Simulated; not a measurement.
`CC(N)[SiH2]N` → `CN[SiH2]CN`  (isomerisation)

Computed with an electronic-structure code on PBE0-D4/def2-TZVP structures; ΔE is electronic, products minus reactants. CBS: MP2 limit from def2 TZ/QZ plus the TZ coupled-cluster correction, frozen cores. DFT in def2-TZVPP. B3LYP here is the variant with VWN-RPA as its local correlation; programs differ in this. One conformer a species, not always the lowest.

```json
{"level": "B3LYP-D4", "ΔE (kJ/mol)": "41.4", "difference from CCSD(T)/CBS": "-6.5"}
{"level": "ωB97X-V", "ΔE (kJ/mol)": "43.1", "difference from CCSD(T)/CBS": "-4.8"}
{"level": "ωB97M-V", "ΔE (kJ/mol)": "45.7", "difference from CCSD(T)/CBS": "-2.2"}
{"level": "PBE0", "ΔE (kJ/mol)": "43.7", "difference from CCSD(T)/CBS": "-4.2"}
{"level": "HF/def2-TZVPP", "ΔE (kJ/mol)": "38.6", "difference from CCSD(T)/CBS": "-9.3"}
{"level": "MP2/def2-TZVPP", "ΔE (kJ/mol)": "50.0", "difference from CCSD(T)/CBS": "2.1"}
{"level": "CCSD(T)/def2-TZVPP", "ΔE (kJ/mol)": "46.7", "difference from CCSD(T)/CBS": "-1.2"}
{"level": "HF/def2-QZVPP", "ΔE (kJ/mol)": "38.4", "difference from CCSD(T)/CBS": "-9.5"}
{"level": "SCS-MP2/def2-QZVPP", "ΔE (kJ/mol)": "46.7", "difference from CCSD(T)/CBS": "-1.2"}
{"level": "CCSD/CBS(def2)", "ΔE (kJ/mol)": "46.7", "difference from CCSD(T)/CBS": "-1.2"}
{"level": "CCSD(T)/CBS", "ΔE (kJ/mol)": "47.9", "difference from CCSD(T)/CBS": "0"}
```

Largest T1 diagnostic among the species: 0.010.

In def2-TZVPP, CCSD(T) changes the Hartree–Fock value by +8.1 kJ/mol (the triples alone add +1.1 kJ/mol) and MP2 changes it by +11.5 kJ/mol.

CCSD(T)/CBS has its own doubt, a few kJ/mol and more with outer-core shells, so smaller differences from it don't rank the levels.

Wall times of runs on species here (15 atoms): PBE0-D4/def2-TZVPP single point (2 runs), 3.2 to 4.8 s each; B3LYP-D4/def2-TZVPP single point (2 runs), 5.5 to 8 s each; wB97X-V/def2-TZVPP single point (2 runs), 8.5 to 12 s each; MP2/def2-QZVPP single point (2 runs), 31 to 44 s each; PBE0-D4/def2-TZVP relaxation (2 runs), 36 to 57 s each; CCSD(T)/def2-TZVPP single point (2 runs), 12 to 20 min each. They ran on 4 threads of Arm Neoverse V1 or Arm Neoverse V2. The hosts were shared with other jobs. The program was a development build.
